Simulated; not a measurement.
Species: CH$_{5}$OSi, SMILES `[H]/[O+]=C\[SiH3]` with one electron removed (charge 2, multiplicity 2), formula CH₅OSi.

Question: How many basis functions does frozen-core CCSD(T)/cc-pVTZ // TPSSh-D3(BJ)/def2-TZVP use, how many core orbitals are frozen, and how many electrons are correlated?

Answer: 164 basis functions and 7 frozen orbitals, which leaves 17 correlated electrons. Core time is of the order of minutes.
